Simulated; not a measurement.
Reactions of C3H8AlB, SMILES `B[C](=C)[AlH][CH3]`.

Program: an electronic-structure code. Geometries: PBE0-D4/def2-TZVP. ΔE: electronic, gas phase. CBS: MP2 limit from def2 TZ/QZ plus the TZ coupled-cluster correction, frozen cores. This one scheme is used for every species. Functionals use def2-TZVPP. B3LYP here is the variant with VWN-RPA as its local correlation; programs differ in this. Elements past krypton have def2 core potentials. For As, Te outer-core shells are correlated without core-valence functions, which leaves a few kJ/mol of doubt a bond. Scalar relativity is left out up to krypton. Each species was taken in one conformer, which may not be the lowest.

```csv
reaction,PBE0-D4 (kJ/mol),B3LYP-D4 (kJ/mol),B2PLYP (kJ/mol),HF/CBS(def2) (kJ/mol)
`B[C](=C)[AlH][CH3]` + `NBO` → `[CH3][AlH][O]BN` + `BC=C`,-135,-147,-149,-160
`B[C](=C)[AlH][CH3]` + `FCS` → `[CH3][AlH][S]CF` + `BC=C`,-115,-114,-115,-115
`B[C](=C)[AlH][CH3]` + `C1[SiH2][AsH]1` → `C[As]1C[SiH2]1` + `B[C](=C)[AlH2]`,36,35,36,34
`B[C](=C)[AlH][CH3]` + H₂O → `[CH3][AlH][OH]` + `BC=C`,-134,-144,-149,-154
`B[C](=C)[AlH][CH3]` + `NC[TeH]` → `BNC[TeH]` + `C=[CH][AlH][CH3]`,-140,-143,-143,-131
`B[C](=C)[AlH][CH3]` + `O[SiH2]O` → `[CH3][AlH][O][SiH2]O` + `BC=C`,-156,-167,-169,-183
```

Give the CCSD(T)/CBS values in the same order. (Best estimate.)

The calculation gave: -142, -114, 34, -138, -140, -163 kJ/mol.

Largest T1 diagnostic: 0.012, for `BNC[TeH]`.

Wall times of runs on species here (3 to 13 atoms): PBE0-D4/def2-TZVPP single point (16 runs), 0.2 to 3.6 s each; PBE0-D4/def2-TZVP vibrational analysis (11 runs), 0.8 s to 2.9 min each. They ran on 2 to 4 threads of various Arm Neoverse and Intel Xeon processors (where recorded). Some hosts were shared, so the times are rough. The program was a development build.
